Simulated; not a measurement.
Computed with an electronic-structure code on PBE0-D4/def2-TZVP structures; ΔE is electronic, products minus reactants. CBS: MP2 limit from def2 TZ/QZ plus the TZ coupled-cluster correction, frozen cores. This one scheme is used for every species. DFT in def2-TZVPP. B3LYP here is the variant with VWN-RPA as its local correlation; programs differ in this. For Ga outer-core shells are correlated without core-valence functions, which leaves a few kJ/mol of doubt a bond. Scalar relativity is left out up to krypton. Each species was taken in one conformer, which may not be the lowest.

Reaction (cleavage of the Si–Al bond): `C[SiH]([AlH2])[GaH2]` + NH₃ → `C[SiH](N)[GaH2]` + `[AlH3]`

`C[SiH]([AlH2])[GaH2]`:

```xyz
12

C     0.850    1.395    0.939
Si    0.015    0.359   -0.406
Al   -2.281   -0.302    0.119
Ga    1.234   -1.639   -0.956
H     1.860    1.684    0.642
H     0.282    2.304    1.147
H     0.923    0.823    1.867
H    -0.064    1.144   -1.681
H    -3.225   -0.887   -1.019
H    -2.844   -0.215    1.607
H     2.331   -2.224    0.014
H     0.917   -2.442   -2.273
```

NH₃:

Z-matrix (Å, degrees):
```
N
H 1 1.013
H 1 1.013 2 107.1
H 1 1.013 2 107.1 3 -114.5
```

`C[SiH](N)[GaH2]`:

Z-matrix (Å, degrees):
```
C
Si 1 1.874
H 1 1.093 2 110.6
H 1 1.094 2 110.6 3 119.2
H 1 1.092 2 111.4 3 -120.7
N 2 1.731 1 108.5 3 -178.8
Ga 2 2.414 1 114.1 3 61.2
H 2 1.505 1 105.9 3 -56.1
H 6 1.009 2 119.8 1 57.2
H 6 1.007 2 119.2 1 -161.6
H 7 1.580 2 121.4 1 143.9
H 7 1.577 2 122.4 1 -37.3
```

`[AlH3]`:

Cartesian coordinates in Å:
```
Al 0.000 0.000 0.000
H -0.403 1.322 0.778
H 0.132 0.019 -1.580
H 0.271 -1.341 0.802
```

```json
{"level": "LDA (SPW92)", "ΔE (kJ/mol)": "-10.7", "difference from CCSD(T)/CBS": "13.1"}
{"level": "revPBE-D4", "ΔE (kJ/mol)": "-8.9", "difference from CCSD(T)/CBS": "14.9"}
{"level": "BLYP-D4", "ΔE (kJ/mol)": "-23.3", "difference from CCSD(T)/CBS": "0.5"}
{"level": "r2SCAN-D4", "ΔE (kJ/mol)": "-17.4", "difference from CCSD(T)/CBS": "6.4"}
{"level": "B97M-V", "ΔE (kJ/mol)": "-28.4", "difference from CCSD(T)/CBS": "-4.6"}
{"level": "ωB97X-V", "ΔE (kJ/mol)": "-29.4", "difference from CCSD(T)/CBS": "-5.6"}
{"level": "PBE-QIDH", "ΔE (kJ/mol)": "-21.2", "difference from CCSD(T)/CBS": "2.6"}
{"level": "BLYP", "ΔE (kJ/mol)": "-21.8", "difference from CCSD(T)/CBS": "2.0"}
{"level": "B3LYP", "ΔE (kJ/mol)": "-26.9", "difference from CCSD(T)/CBS": "-3.1"}
{"level": "r2SCAN0", "ΔE (kJ/mol)": "-21.1", "difference from CCSD(T)/CBS": "2.7"}
{"level": "CAM-B3LYP", "ΔE (kJ/mol)": "-37.1", "difference from CCSD(T)/CBS": "-13.3"}
{"level": "RPA@PBE/def2-TZVPP", "ΔE (kJ/mol)": "-25.1", "difference from CCSD(T)/CBS": "-1.3"}
{"level": "CCSD/def2-SVP", "ΔE (kJ/mol)": "-21.2", "difference from CCSD(T)/CBS": "2.6"}
{"level": "MP2/def2-TZVPP", "ΔE (kJ/mol)": "-30.1", "difference from CCSD(T)/CBS": "-6.3"}
{"level": "CCSD/def2-TZVPP", "ΔE (kJ/mol)": "-27.0", "difference from CCSD(T)/CBS": "-3.2"}
{"level": "HF/def2-QZVPP", "ΔE (kJ/mol)": "-48.3", "difference from CCSD(T)/CBS": "-24.5"}
{"level": "CCSD(T)/CBS", "ΔE (kJ/mol)": "-23.8", "difference from CCSD(T)/CBS": "0"}
```

Largest T1 diagnostic among the species: 0.013.

From PBE to PBE0 (25 % exact exchange), in def2-TZVPP and without D4, ΔE moves by −7.0 kJ/mol. At CCSD(T), def2-SVP lies +5.2 kJ/mol from the extrapolated value and def2-TZVPP +0.8 kJ/mol.

CCSD(T)/CBS has its own doubt, a few kJ/mol and more with outer-core shells, so smaller differences from it don't rank the levels.

Wall times of runs on species here (4 to 12 atoms): BLYP-D4/def2-TZVPP single point (4 runs), 0.35 to 2.6 s each; PBE-D4/def2-TZVPP single point (4 runs), 0.4 to 3.1 s each; r2SCAN-D4/def2-TZVPP single point (4 runs), 0.85 to 6.5 s each; B97M-V/def2-TZVPP single point (4 runs), 1 to 11 s each; PBE0-D4/def2-TZVP relaxation (4 runs), 1.1 to 84 s each; PBE0-D4/def2-TZVP vibrational analysis (4 runs), 6 s to 3.1 min each. They ran on 2 to 4 threads of various AMD EPYC and Arm Neoverse processors (where recorded). Some hosts were shared, and the program was a development build.
